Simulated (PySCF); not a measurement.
Geometry (Å), X unknown:
| atom | x | y | z |
| --- | --- | --- | --- |
| X1 | -0.80 | 0.03 | -0.82 |
| N2 | -0.89 | 0.06 | 1.54 |
| C3 | -1.69 | 0.01 | 2.37 |
| C4 | -2.71 | -0.05 | 3.39 |
| H5 | -3.69 | -0.09 | 2.89 |
| H6 | -2.67 | 0.85 | 4.02 |
| H7 | -2.57 | -0.94 | 4.01 |
| F8 | -0.54 | 0.01 | -2.74 |
| N9 | 1.56 | 0.12 | -0.84 |
| C10 | 2.47 | 0.06 | -1.55 |
| C11 | 3.58 | -0.02 | -2.47 |
| H12 | 3.20 | 0.06 | -3.49 |
| H13 | 4.11 | -0.98 | -2.35 |
| H14 | 4.28 | 0.81 | -2.28 |
| F15 | -2.72 | -0.04 | -0.63 |
| F16 | -0.56 | 1.92 | -0.52 |
| F17 | -0.40 | -1.82 | -0.46 |

Total charge 0, multiplicity 1, PBE0-D3(BJ)/def2-SVP geometry.

GIAO shieldings of the other atoms, PBE0, x2c-TZVPall-2c with free s on X and pcSseg-1 elsewhere, two-component X2C with screened spin–orbit coupling, gas phase (PySCF).

```json
{"atoms": "F8/F15", "spin-free (ppm)": "320.2", "with spin–orbit (ppm)": "323.6"}
{"atoms": "F16/F17", "spin-free (ppm)": "281.9", "with spin–orbit (ppm)": "285.4"}
{"atoms": "N2/N9", "spin-free (ppm)": "6.9", "with spin–orbit (ppm)": "7.4"}
{"atoms": "C3/C10", "spin-free (ppm)": "56.5", "with spin–orbit (ppm)": "56.7"}
{"atoms": "C4/C11", "spin-free (ppm)": "182.6", "with spin–orbit (ppm)": "183.1"}
{"atoms": "H5/H6/H7/H12/H13/H14", "spin-free (ppm)": "29.11", "with spin–orbit (ppm)": "29.13"}
```

The difference holds spin–orbit coupling and the nuclei's own spin-dependent field terms, which count from fluorine on.

**Question.** What is X, and roughly what is its own shielding with spin–orbit coupling?

**Answer.** X is tin (Sn); σ = 4200 ppm at X1. The compound is cis-Sn(NCMe)2F4 (CC#[N]->[Sn]([F])([F])([F])([F])<-[N]#CC, C4H6F4N2Sn).

Of two timed runs behind this (inputs of 17 atoms), the shorter needed 3 min of wall time and the longer 8.5 min, on one thread of Arm Neoverse V1. The hosts were shared with other jobs, which can slow a run.
